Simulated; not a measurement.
`C[S][Zn][OH]` + `Cl[CH2][SnH3]` → `[OH][Zn][CH2]Cl` + `C[S][SnH3]`  (redistribution)

Computed with an electronic-structure code on PBE0-D4/def2-TZVP structures; ΔE is electronic, products minus reactants. CBS: MP2 limit from def2 TZ/QZ plus the TZ coupled-cluster correction, frozen cores. Functionals use def2-TZVPP. B3LYP here is the variant with VWN-RPA as its local correlation; programs differ in this. def2 core potentials past Kr. For Sn outer-core shells are correlated without core-valence functions, which leaves a few kJ/mol of doubt a bond. Scalar relativity is left out up to krypton. Each species was taken in one conformer, which may not be the lowest.

**Question.** Is it downhill or uphill in electronic energy at CCSD(T)/CBS, and by how much? (Estimate.)

**Answer.** The calculation gave: Uphill: ΔE = +17.4 kJ/mol.

**Question.** What do these levels give: PBE-D4, B3LYP-D4, ωB97X-V, B2PLYP, PBE0, B3LYP, MP2/def2-TZVPP, CCSD(T)/def2-TZVPP, MP2/def2-QZVPP, SCS-MP2/def2-QZVPP, HF/CBS(def2), CCSD/CBS(def2)? (Best estimate.)

**Answer.** Computed: PBE-D4 10.8, B3LYP-D4 12.3, ωB97X-V 15.0, B2PLYP 14.4, PBE0 13.9, B3LYP 13.1, MP2/def2-TZVPP 15.0, CCSD(T)/def2-TZVPP 16.1, MP2/def2-QZVPP 16.2, SCS-MP2/def2-QZVPP 16.9, HF/CBS(def2) 23.3, CCSD/CBS(def2) 18.3 kJ/mol.

Largest T1 diagnostic among the species: 0.015.

In def2-TZVPP, CCSD(T) changes the Hartree–Fock value by −5.8 kJ/mol (the triples alone add −0.9 kJ/mol) and MP2 changes it by −6.9 kJ/mol.

Wall-clock times of runs on species here (7 to 9 atoms): PBE-D4/def2-TZVPP single point (4 runs), 1.6 to 3.8 s each on 2 to 4 threads; PBE0-D4/def2-TZVP vibrational analysis (3 runs), 1.7 to 2.9 min each on 2 threads. They ran on Arm Neoverse V2 or Intel Xeon Platinum 8488C (where recorded). Some hosts were shared with other jobs. The program was a development build.
